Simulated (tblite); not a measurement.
Parent: `[CH3:1]/[CH:2]=[N:3]\[SiH:4]([CH3:5])[CH3:6]` with C2–N3–Si4–C5 -122°, C4H11NSi.

The geometries are computed with GFN2-xTB (gas phase). One conformer each, not checked by frequencies here.

```
coordinate of the parent    value
                   C1–C2  1.493 Å
                   C2=N3  1.249 Å
                  N3–Si4  1.720 Å
                  Si4–C5  1.898 Å
                  Si4–C6  1.898 Å
                C1–C2–N3   128.1°
               C2–N3–Si4   137.6°
               N3–Si4–C5   104.3°
               N3–Si4–C6   104.4°
               C5–Si4–C6   111.4°
```

Q: How does the shared frame change in `[CH:1]#[C:2][CH2:3]/[CH:4]=[N:5]\[SiH:6]([CH3:7])[CH3:8]` with C2–C3–C4–N5 115°, C4–N5–Si6–C7 133°, C6H11NSi? Atoms pair as C1 = C3, C2 = C4, N3 = N5, Si4 = Si6, C5 = C7, C6 = C8 (parent first).

A: 
```tsv
parent	relative	value in the relative	change
C1–C2	C3–C4	1.507 Å	+0.014
C2=N3	C4=N5	1.246 Å	-0.003
N3–Si4	N5–Si6	1.722 Å	+0.002
Si4–C5	Si6–C7	1.897 Å	-0.001
Si4–C6	Si6–C8	1.898 Å	0.000
C1–C2–N3	C3–C4–N5	127.3°	-0.8
C2–N3–Si4	C4–N5–Si6	137.3°	-0.3
N3–Si4–C5	N5–Si6–C7	104.3°	0.0
N3–Si4–C6	N5–Si6–C8	104.2°	-0.2
C5–Si4–C6	C7–Si6–C8	111.8°	+0.4
```

Of the parent's bonds, C1–C2 changes most (+0.014 Å). Bonds of the relative outside the shared frame: C1≡C2 1.197, C2–C3 1.449 Å. Point group Cs → C1.

Q: How does the shared frame change in `[CH3:1]/[CH:2]=[N:3]\[Si:4]([CH3:5])([CH3:6])[N:7]([CH3:8])[CH3:9]` with C2–N3–Si4–C5 -78°, N3–Si4–N7–C8 -166°, C6H16N2Si? Atoms pair as C1 = C1, C2 = C2, N3 = N3, Si4 = Si4, C5 = C5, C6 = C6 (parent first).

A: 
```
   parent   relative  value in the relative  change
    C1–C2      C1–C2                1.493 Å   0.000
    C2=N3      C2=N3                1.251 Å  +0.002
   N3–Si4     N3–Si4                1.735 Å  +0.015
   Si4–C5     Si4–C5                1.901 Å  +0.003
   Si4–C6     Si4–C6                1.907 Å  +0.009
 C1–C2–N3   C1–C2–N3                 128.3°    +0.2
C2–N3–Si4  C2–N3–Si4                 134.2°    -3.4
N3–Si4–C5  N3–Si4–C5                 109.6°    +5.3
N3–Si4–C6  N3–Si4–C6                 103.2°    -1.2
C5–Si4–C6  C5–Si4–C6                 110.7°    -0.7
```

Of the parent's bonds, N3–Si4 changes most (+0.015 Å). Bonds of the relative outside the shared frame: Si4–N7 1.743, N7–C8 1.443, N7–C9 1.443 Å. Point group Cs → C1.

Timing: 3 timed runs behind this (GFN2-xTB geometry optimisation; inputs of 17 to 25 atoms) took 0.9 to 1.2 s of wall time each, on one thread of Arm Neoverse V1. The hosts were shared with other jobs.
